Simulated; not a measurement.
Species: Cm+. Configuration: [Rn] 5f7 7s2.

All-electron calculation, scalar-relativistic Kohn-Sham, exchange-only LDA, spin-unpolarised, spherical densities, point nucleus. Program: a radial shooting solver on a logarithmic mesh with Libxc functionals.

Energy parts (hartree):
total: -31199.9445
kinetic: 37481.1882
electron-nucleus: -79696.1004
Hartree: 11499.2976
exchange: -484.3299

Orbitals (lengths in bohr, moments of r in powers of bohr; <r^-3> diverges for s and p1/2):
\begin{tabular}{lrrrrr}
orbital & occ. & eigenvalue (hartree) & <1/r> & <r^-3> & <r^2> \\ \hline
1s & 2 & -4736.839 & 133.3 & - & 0.0002311 \\
2s & 2 & -900.6795 & 31.40 & - & 0.003434 \\
2p & 6 & -735.9231 & 25.51 & 57070 & 0.003150 \\
3s & 2 & -230.7587 & 11.52 & - & 0.02202 \\
3p & 6 & -185.5375 & 9.875 & 14080 & 0.02406 \\
3d & 10 & -149.0471 & 9.116 & 1501 & 0.02011 \\
4s & 2 & -60.49289 & 5.039 & - & 0.1007 \\
4p & 6 & -45.76049 & 4.374 & 3788 & 0.1192 \\
4d & 10 & -31.89660 & 3.950 & 371.2 & 0.1293 \\
4f & 14 & -17.51475 & 3.612 & 84.52 & 0.1251 \\
5s & 2 & -13.98782 & 2.311 & - & 0.4192 \\
5p & 6 & -9.32047 & 1.977 & 948.1 & 0.5378 \\
5d & 10 & -4.67763 & 1.652 & 77.05 & 0.7354 \\
5f & 7 & -0.48757 & 1.092 & 8.552 & 1.844 \\
6s & 2 & -2.30501 & 0.9873 & - & 2.011 \\
6p & 6 & -1.19415 & 0.7723 & 150.4 & 3.161 \\
7s & 2 & -0.35919 & 0.3574 & - & 13.74 \\
\end{tabular}

The highest occupied level is 7s at -9.774 eV. The density falls to 0.001 e/bohr^3 at r = 4.82 bohr. Summed over all electrons, <r^2> = 79.17 bohr^2, which gives a Langevin (diamagnetic) susceptibility term of -62.7 x 10^-6 cm^3/mol. For comparison, the ionisation energy in NIST's Atomic Spectra Database is 12.4 eV (semi-empirical). In exact Kohn-Sham theory the highest level is minus the ionisation energy, but local and semilocal functionals leave it too shallow, through self-interaction and a potential that decays too fast; potentials with the right tail come closer.

Beside tabulated values, note that spin-unpolarised runs miss the spin-polarisation part of the exchange energy of open shells, and scalar-relativistic runs lack spin-orbit coupling.

Run time: the calculation behind this took 0.21 s (wall time) on one thread (processor not recorded).
